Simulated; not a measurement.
Program: an electronic-structure code. Geometries: PBE0-D4/def2-TZVP. ΔE: electronic, gas phase. CCSD(T)/CBS adds triple-zeta CCSD(T) − MP2 to the extrapolated MP2 energy (def2 sets, frozen cores). This one scheme is used for every species. Functionals use def2-TZVPP. For Br outer-core shells are correlated without core-valence functions, which leaves a few kJ/mol of doubt a bond. Scalar relativity is left out up to krypton. One conformer a species, not always the lowest.

Consider the formal exchange of groups at a B–Br bond: `BrB1CN1` + `ClBCl` → `ClB(Cl)B1CN1` + HBr.

Question: Is it downhill or uphill in electronic energy at CCSD(T)/CBS, and by how much? (Estimate.)

Answer: The calculation gave: Uphill: ΔE = +69.3 kJ/mol.

Question: What do these levels give: LDA (SPW92), r2SCAN-D4, r2SCAN0-D4, ωB97X-V, BLYP, RPA@PBE/def2-TZVPP? (Estimate.)

Answer: Computed: LDA (SPW92) 56.7, r2SCAN-D4 64.8, r2SCAN0-D4 68.0, ωB97X-V 66.4, BLYP 63.7, RPA@PBE/def2-TZVPP 68.5 kJ/mol.

Largest T1 diagnostic among the species: 0.014.

From BLYP to BHLYP (50 % exact exchange), in def2-TZVPP and without D4, ΔE moves by +7.7 kJ/mol. Leaving LDA and LC-ωPBE aside and taking each functional with its dispersion term where it has one, the values, not all of them listed here, spread over 12.3 kJ/mol, from PBE-D4 to PBE-QIDH. LDA lies −4.2 kJ/mol from PBE without D4. The D4 term adds −3.0 kJ/mol with B3LYP and −2.2 kJ/mol with PBE0; it sums over pairs of atoms, weighted by their polarisabilities, and B3LYP, whose exchange is more repulsive, gets the larger term.

B3LYP here is the variant with VWN-RPA as its local correlation; programs differ in this.

Wall-clock times of runs on species here (2 to 9 atoms): PBE-D4/def2-TZVPP single point (4 runs), 0.55 to 3 s each; r2SCAN0-D4/def2-TZVPP single point (4 runs), 0.9 to 6 s each; wB97X-V/def2-TZVPP single point (4 runs), 1.1 to 8.5 s each; PBE0-D4/def2-TZVP vibrational analysis (4 runs), 3.5 s to 2.6 min each. They ran on 2 to 4 threads of AMD EPYC 7R13 or Arm Neoverse V2 (where recorded). Some hosts were shared, so the times are rough. The program was a development build.
